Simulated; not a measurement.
Results of a calculation; reference values are marked as such.
Question: Species: At43+. Configuration: [Kr] 4d6. Code: a radial shooting solver on a logarithmic mesh with Libxc functionals. Model: scalar-relativistic Kohn-Sham, LDA (Slater exchange, Perdew-Wang correlation), spin-polarised, spherical densities, finite nucleus; open shells are filled with parallel spins first (spin-orbit coupling, left out, can overturn this in heavy ions); Fermi nuclear charge, rms radius 5.5391 fm. Some entries of the table are withheld. Estimate them.

orbital,occ.,eigenvalue (hartree),<r> (bohr),<1/r> (bohr^-1)
1s up,1,-3593.032,0.01530,107.1
1s down,1,-3593.023,0.01530,107.1
2s up,1,-711.5014,0.06434,25.19
2s down,1,-711.3138,0.06434,25.20
2p up,3,-616.5512,0.05883,21.86
2p down,3,-616.3893,0.05882,21.86
3s up,1,-227.3804,0.1648,9.414
3s down,1,-227.2530,0.1647,9.416
3p up,3,-200.3246,0.1668,8.460
3p down,3,-200.1888,0.1667,8.463
3d up,5,-174.4099,0.1508,(1)
3d down,5,-174.2380,0.1508,(2)
4s up,1,-100.6862,0.3363,4.449
4s down,1,-100.2689,0.3364,4.447
4p up,3,-90.87336,0.3503,4.072
4p down,3,-90.46382,0.3506,4.068
4d up,5,-80.68827,0.3496,3.796
4d down,1,-80.27686,0.3499,3.793

Answer: 
(1) 3d up <1/r> (bohr^-1): 7.912
(2) 3d down <1/r> (bohr^-1): 7.912

Run time: the run behind this took 0.22 s on one thread (processor not recorded).
